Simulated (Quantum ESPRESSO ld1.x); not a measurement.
Results of a calculation; reference values are marked as such.
Bk7+, 90 electrons, occupied as [Rn] 5f4.

Level of theory: Dirac Kohn-Sham, PBEsol, spin-unpolarised, spherical densities, point nucleus; open shells are shared between the two j in proportion to 2j + 1 (ld1.x of Quantum ESPRESSO 7.5).

Energy parts (eV):
total: -876487
kinetic: 1111641
electron-nucleus: -2288690
Hartree: 314637
exchange-correlation: -14075

Orbitals (lengths in bohr, moments of r in powers of bohr; <r^-3> diverges for s and p1/2; r(90%) holds 90 % of the orbital's charge):
| orbital | occ. | eigenvalue (eV) | <1/r> | <r^-3> | r(90%) | <r> |
|---|---|---|---|---|---|---|
| 1s1/2 | 2 | -132074.859 | 136.1 | - | 0.0234 | 0.01257 |
| 2s1/2 | 2 | -25260.434 | 34.80 | - | 0.0826 | 0.05194 |
| 2p1/2 | 2 | -24391.935 | 34.63 | - | 0.0712 | 0.04176 |
| 2p3/2 | 4 | -19392.380 | 24.23 | 42880 | 0.0858 | 0.05271 |
| 3s1/2 | 2 | -6563.887 | 12.56 | - | 0.201 | 0.1356 |
| 3p1/2 | 2 | -6171.100 | 12.43 | - | 0.193 | 0.1271 |
| 3p3/2 | 4 | -5002.999 | 9.675 | 10890 | 0.220 | 0.1467 |
| 3d3/2 | 4 | -4398.111 | 9.580 | 1948 | 0.196 | 0.1261 |
| 3d5/2 | 6 | -4168.914 | 9.057 | 1451 | 0.203 | 0.1318 |
| 4s1/2 | 2 | -1802.278 | 5.386 | - | 0.420 | 0.2933 |
| 4p1/2 | 2 | -1623.059 | 5.266 | - | 0.422 | 0.2909 |
| 4p3/2 | 4 | -1310.102 | 4.319 | 2961 | 0.475 | 0.3288 |
| 4d3/2 | 4 | -1030.201 | 4.145 | 503.3 | 0.478 | 0.3233 |
| 4d5/2 | 6 | -973.828 | 3.961 | 364.0 | 0.494 | 0.3344 |
| 4f5/2 | 6 | -605.243 | 3.715 | 92.96 | 0.491 | 0.3187 |
| 4f7/2 | 8 | -589.886 | 3.646 | 86.37 | 0.498 | 0.3240 |
| 5s1/2 | 2 | -491.158 | 2.436 | - | 0.844 | 0.5993 |
| 5p1/2 | 2 | -418.636 | 2.323 | - | 0.879 | 0.6190 |
| 5p3/2 | 4 | -338.748 | 1.969 | 755.2 | 0.988 | 0.6967 |
| 5d3/2 | 4 | -232.686 | 1.762 | 110.7 | 1.10 | 0.7609 |
| 5d5/2 | 6 | -220.499 | 1.692 | 79.08 | 1.14 | 0.7863 |
| 5f5/2 | 1.71429 | -102.565 | 1.290 | 12.69 | 1.52 | 1.004 |
| 5f7/2 | 2.28571 | -100.541 | 1.266 | 11.67 | 1.55 | 1.021 |
| 6s1/2 | 2 | -147.670 | 1.095 | - | 1.74 | 1.240 |
| 6p1/2 | 2 | -123.589 | 1.005 | - | 1.88 | 1.336 |
| 6p3/2 | 4 | -106.407 | 0.8704 | 161.9 | 2.11 | 1.501 |

The highest occupied level is 5f7/2 at -100.54 eV. Summed over all electrons, <r^2> = 37.06 bohr^2, which gives a Langevin (diamagnetic) susceptibility term of -29.4 x 10^-6 cm^3/mol. For comparison, the ionisation energy in NIST's Atomic Spectra Database is 114 eV (theoretical). In exact Kohn-Sham theory the highest level is minus the ionisation energy, but local and semilocal functionals leave it too shallow, through self-interaction and a potential that decays too fast; potentials with the right tail come closer.

Beside tabulated values, note that spin-unpolarised runs miss the spin-polarisation part of the exchange energy of open shells.

The calculation behind this took 1.6 s (wall time) on one thread (processor not recorded).
